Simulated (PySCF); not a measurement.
PySCF input (M06-2X/def2-TZVPD):

```python
from pyscf import gto, scf, dft

mol = gto.M(
    atom='''
    O     0.00000000    0.00000000    0.00000000
    ''',
    basis='def2-tzvpd',
    charge=1,
    spin=3,
    symmetry='D2h',
    verbose=4,
)

mf = dft.UKS(mol, xc='m062x').density_fit(auxbasis='def2-universal-jkfit')
mf.grids.level = 4
mf.conv_tol = 1e-9
mf.max_cycle = 100
mf.max_memory = 1500
mf.kernel()
if not mf.converged:
    mf = mf.newton()
    mf.kernel(mf.make_rdm1())
mf.analyze()
```

End of the output:

```
Extra cycle  E= -74.5646912811021  delta_E=    0  |g|= 6.49e-08  |ddm|= 2.77e-07
converged SCF energy = -74.5646912811021  <S^2> = 3.7527742  2S+1 = 4.0013869
**** SCF Summaries ****
Total Energy =                         -74.564691281102057
Nuclear Repulsion Energy =               0.000000000000000
One-electron Energy =                  -98.470133378817394
Two-electron Energy =                   23.905442097715330
Two-electron Coulomb Energy =           32.000126507192626
DFT Exchange-Correlation Energy =       -8.094684409477294
HOMO-LUMO gap [eV] =                    14.392394538953981
Wave-function symmetry = Au
alpha occupancy for each irrep:     Ag  B1g  B2g  B3g   Au  B1u  B2u  B3u
                                     2    0    0    0    0    1    1    1
beta  occupancy for each irrep:     Ag  B1g  B2g  B3g   Au  B1u  B2u  B3u
                                     2    0    0    0    0    0    0    0
**** MO energy ****
alpha MO #1 (Ag #1), energy= -20.4488674424747 occ= 1
alpha MO #2 (Ag #2), energy= -1.76355206298215 occ= 1
alpha MO #3 (B1u #1), energy= -1.14266013409128 occ= 1
alpha MO #4 (B2u #1), energy= -1.14266013409128 occ= 1
alpha MO #5 (B3u #1), energy= -1.14266013409128 occ= 1
alpha MO #6 (Ag #3), energy= -0.196575317940372 occ= 0
alpha MO #7 (B1u #2), energy= -0.138480819337182 occ= 0
alpha MO #8 (B2u #2), energy= -0.138480819337182 occ= 0
alpha MO #9 (B3u #2), energy= -0.138480819337182 occ= 0
alpha MO #10 (Ag #4), energy= 0.090350621314318 occ= 0
alpha MO #11 (Ag #5), energy= 0.0903506213143287 occ= 0
alpha MO #12 (B1g #1), energy= 0.0903506213142962 occ= 0
alpha MO #13 (B2g #1), energy= 0.0903506213142972 occ= 0
alpha MO #14 (B3g #1), energy= 0.0903506213142961 occ= 0
alpha MO #15 (B1u #3), energy= 0.258682412047777 occ= 0
alpha MO #16 (B2u #3), energy= 0.258682412047777 occ= 0
alpha MO #17 (B3u #3), energy= 0.258682412047777 occ= 0
alpha MO #18 (Ag #6), energy= 0.319965733218616 occ= 0
alpha MO #19 (Ag #7), energy= 1.18592191097525 occ= 0
alpha MO #20 (Ag #8), energy= 1.18592191097534 occ= 0
alpha MO #21 (B1g #2), energy= 1.1859219109753 occ= 0
alpha MO #22 (B2g #2), energy= 1.1859219109753 occ= 0
alpha MO #23 (B3g #2), energy= 1.1859219109753 occ= 0
alpha MO #24 (B1u #4), energy= 2.07325652515639 occ= 0
alpha MO #25 (B2u #4), energy= 2.07325652515639 occ= 0
alpha MO #26 (B3u #4), energy= 2.07325652515638 occ= 0
alpha MO #27 (Ag #9), energy= 2.35536440854995 occ= 0
alpha MO #28 (Au #1), energy= 4.49150213896462 occ= 0
alpha MO #29 (B1u #5), energy= 4.49150213896462 occ= 0
alpha MO #30 (B1u #6), energy= 4.49150213896462 occ= 0
alpha MO #31 (B2u #5), energy= 4.49150213896462 occ= 0
alpha MO #32 (B2u #6), energy= 4.49150213896462 occ= 0
alpha MO #33 (B3u #5), energy= 4.49150213896462 occ= 0
alpha MO #34 (B3u #6), energy= 4.49150213896462 occ= 0
alpha MO #35 (Ag #10), energy= 5.60961170111196 occ= 0
alpha MO #36 (Ag #11), energy= 5.60961170111196 occ= 0
alpha MO #37 (B1g #3), energy= 5.60961170111195 occ= 0
alpha MO #38 (B2g #3), energy= 5.60961170111195 occ= 0
alpha MO #39 (B3g #3), energy= 5.60961170111195 occ= 0
alpha MO #40 (Ag #12), energy= 42.4758531810865 occ= 0
beta  MO #1 (Ag #1), energy= -20.3791447234583 occ= 1
beta  MO #2 (Ag #2), energy= -1.46916759214856 occ= 1
beta  MO #3 (B1u #1), energy= -0.613749385907569 occ= 0
beta  MO #4 (B2u #1), energy= -0.613749385907568 occ= 0
beta  MO #5 (B3u #1), energy= -0.613749385907569 occ= 0
beta  MO #6 (Ag #3), energy= -0.182360935007416 occ= 0
beta  MO #7 (B1u #2), energy= -0.0946406336758827 occ= 0
beta  MO #8 (B2u #2), energy= -0.0946406336758816 occ= 0
beta  MO #9 (B3u #2), energy= -0.0946406336758813 occ= 0
beta  MO #10 (Ag #4), energy= 0.0677266429153106 occ= 0
beta  MO #11 (Ag #5), energy= 0.0677266429153249 occ= 0
beta  MO #12 (B1g #1), energy= 0.067726642915294 occ= 0
beta  MO #13 (B2g #1), energy= 0.0677266429152933 occ= 0
beta  MO #14 (B3g #1), energy= 0.0677266429152932 occ= 0
beta  MO #15 (B1u #3), energy= 0.241296331802521 occ= 0
beta  MO #16 (B2u #3), energy= 0.24129633180252 occ= 0
beta  MO #17 (B3u #3), energy= 0.24129633180252 occ= 0
beta  MO #18 (Ag #6), energy= 0.304599781386074 occ= 0
beta  MO #19 (Ag #7), energy= 1.2384612568482 occ= 0
beta  MO #20 (Ag #8), energy= 1.23846125684829 occ= 0
beta  MO #21 (B1g #2), energy= 1.23846125684825 occ= 0
beta  MO #22 (B2g #2), energy= 1.23846125684825 occ= 0
beta  MO #23 (B3g #2), energy= 1.23846125684825 occ= 0
beta  MO #24 (B1u #4), energy= 2.17959280527135 occ= 0
beta  MO #25 (B2u #4), energy= 2.17959280527134 occ= 0
beta  MO #26 (B3u #4), energy= 2.17959280527134 occ= 0
beta  MO #27 (Ag #9), energy= 2.41723982626527 occ= 0
beta  MO #28 (Au #1), energy= 4.502421036329 occ= 0
beta  MO #29 (B1u #5), energy= 4.502421036329 occ= 0
beta  MO #30 (B1u #6), energy= 4.50242103632901 occ= 0
beta  MO #31 (B2u #5), energy= 4.502421036329 occ= 0
beta  MO #32 (B2u #6), energy= 4.50242103632901 occ= 0
beta  MO #33 (B3u #5), energy= 4.502421036329 occ= 0
beta  MO #34 (B3u #6), energy= 4.50242103632901 occ= 0
beta  MO #35 (Ag #10), energy= 5.79955936926278 occ= 0
beta  MO #36 (Ag #11), energy= 5.7995593692628 occ= 0
beta  MO #37 (B1g #3), energy= 5.79955936926277 occ= 0
beta  MO #38 (B2g #3), energy= 5.79955936926278 occ= 0
beta  MO #39 (B3g #3), energy= 5.79955936926279 occ= 0
beta  MO #40 (Ag #12), energy= 42.4957482462323 occ= 0
 ** Mulliken pop alpha/beta on meta-lowdin orthogonal AOs **
 ** Mulliken pop       alpha | beta **
pop of  0 O 1s        0.99998 | 0.99999
pop of  0 O 2s        0.99382 | 0.99923
pop of  0 O 3s        0.00612 | 0.00067
pop of  0 O 4s        0.00008 | 0.00008
pop of  0 O 5s        0.00000 | 0.00002
pop of  0 O 6s        0.00000 | 0.00000
pop of  0 O 2px       0.97867 | 0.00000
pop of  0 O 2py       0.97867 | 0.00000
pop of  0 O 2pz       0.97867 | 0.00000
pop of  0 O 3px       0.02116 | 0.00000
pop of  0 O 3py       0.02116 | 0.00000
pop of  0 O 3pz       0.02116 | 0.00000
pop of  0 O 4px       0.00014 | 0.00000
pop of  0 O 4py       0.00014 | 0.00000
pop of  0 O 4pz       0.00014 | 0.00000
pop of  0 O 5px       0.00003 | 0.00000
pop of  0 O 5py       0.00003 | 0.00000
pop of  0 O 5pz       0.00003 | 0.00000
pop of  0 O 3dxy      0.00000 | 0.00000
pop of  0 O 3dyz      0.00000 | 0.00000
pop of  0 O 3dz^2     0.00000 | 0.00000
pop of  0 O 3dxz      0.00000 | 0.00000
pop of  0 O 3dx2-y2    0.00000 | 0.00000
pop of  0 O 4dxy      0.00000 | 0.00000
pop of  0 O 4dyz      0.00000 | 0.00000
pop of  0 O 4dz^2     0.00000 | 0.00000
pop of  0 O 4dxz      0.00000 | 0.00000
pop of  0 O 4dx2-y2    0.00000 | 0.00000
pop of  0 O 5dxy      0.00000 | 0.00000
pop of  0 O 5dyz      0.00000 | 0.00000
pop of  0 O 5dz^2     0.00000 | 0.00000
pop of  0 O 5dxz      0.00000 | 0.00000
pop of  0 O 5dx2-y2    0.00000 | 0.00000
pop of  0 O 4f-3      0.00000 | 0.00000
pop of  0 O 4f-2      0.00000 | 0.00000
pop of  0 O 4f-1      0.00000 | 0.00000
pop of  0 O 4f+0      0.00000 | 0.00000
pop of  0 O 4f+1      0.00000 | 0.00000
pop of  0 O 4f+2      0.00000 | 0.00000
pop of  0 O 4f+3      0.00000 | 0.00000
In total             5.00000 | 2.00000
 ** Mulliken atomic charges   ( Nelec_alpha | Nelec_beta ) **
charge of  0O =      1.00000  (     5.00000      2.00000 )

WARN: System has nonzero charge 1; the dipole moment is origin-dependent.
Location of origin: [0. 0. 0.]

Dipole moment(X, Y, Z, Debye):  0.00000,  0.00000,  0.00000
```
